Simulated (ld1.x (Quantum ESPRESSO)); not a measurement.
# Transferability test, TM potential for radium (Ra)

```json
{
 "Element": "radium",
 "Generator": "ld1.x (Quantum ESPRESSO) 7.5",
 "Type": "norm-conserving Troullier–Martins (Kleinman–Bylander form)",
 "Functional": "LDA (PZ)",
 "Relativity": "scalar-relativistic",
 "Frozen core": "[Xe] 4f14 5d10 6s2",
 "Valence charge": "8",
 "Reference configuration": "6p6 6d0 7s2 7p0",
 "Partial waves": "7s (bound): rc 3.80 bohr; 6d (bound, empty): rc 4.20 bohr; 6p (bound): rc 2.80 bohr",
 "Local potential": "the p channel",
 "Core correction": "Bessel-smoothed model core inside 1.55 bohr"
}
```

Energies are relative to the spin-unpolarised reference configuration 6p6 6d0 7s2 7p0; without spin polarisation the order of configurations can differ from experiment. Spin-polarised rows fill each open shell by Hund’s rule, majority spin first. Not all tests gave a result: 4 of 9 tests not solved or not reliable. Left out of the table: 6p6 6d0 7s1 7p0 (solver errors, printed error -2.4 eV); 6p5 6d0 7s2 7p0 (solver errors, printed error -10.6 eV); 6p6 6d0 7s1 7p1 (solver errors, printed error -7.7 eV); 6p6 6d0 7s1 7p0 (spin-polarised) (solver errors, printed error -2.3 eV).

```json
{"valence configuration": "6p6 6d0 7s1.5 7p0", "charge": "+0.5", "ΔE all-electron (eV)": "2.255", "error AE − PS (meV)": "-2.4"}
{"valence configuration": "6p6 6d0.5 7s1.5 7p0", "charge": "0", "ΔE all-electron (eV)": "0.999", "error AE − PS (meV)": "-3.4"}
{"valence configuration": "6p6 6d0 7s1.5 7p0 (spin-polarised)", "charge": "+0.5", "ΔE all-electron (eV)": "2.228", "error AE − PS (meV)": "-1.9"}
```

Question: What are ΔE and the potential's error for 6p6 6d1 7s1 7p0?

Answer: ΔE = 2.009 eV all-electron; the error (AE − PS) is -9.2 meV.

Question: What are ΔE and the potential's error for 6p6 6d0 7s0 7p0?

Answer: ΔE = 16.002 eV all-electron; the error (AE − PS) is -1.0 meV.

Levels in the configuration 6p6 6d0 7s0 7p0:

```csv
level,all-electron (eV),pseudo (eV)
6p,-28.867,-28.746
```

Note: ghost state, extra bound levels that the all-electron valence spectrum of the same l lacks: s at -6.9 eV. A true bound ghost makes a file unfit for plane-wave use.

The calculation behind this took 3.2 s on one thread (processor not recorded).
